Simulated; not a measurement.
`C[N]([SiH3])[GaH2]`. Charge 0, multiplicity 1. Correlated methods include outer-core shells of Ga, which these sets cover unevenly. Scalar relativity is left out up to krypton.

Z-matrix (Å, degrees):
```
C
N 1 1.458
H 1 1.097 2 111.7
H 1 1.097 2 111.7 3 -120.3
H 1 1.093 2 111.1 3 119.9
Si 2 1.726 1 116.2 3 60.3
Ga 2 1.836 1 120.3 3 -119.6
H 6 1.492 2 111.2 1 -59.6
H 6 1.485 2 108.5 1 179.8
H 6 1.492 2 111.2 1 59.2
H 7 1.558 2 117.7 1 179.9
H 7 1.564 2 114.6 1 -0.1
```

Give the diagnostics of a CCSD(T)/def2-TZVPP run (frozen core, the Gaussian-basis code of the program). (Estimate.)

The calculation gave: T1 = 0.0139, largest single amplitude 0.041, largest double 0.026, (T) share of the correlation energy 3.7 %, 10 CCSD cycles. The RHF solution is stable towards an unrestricted one. T1 lies under the customary mark of 0.02 for closed shells.
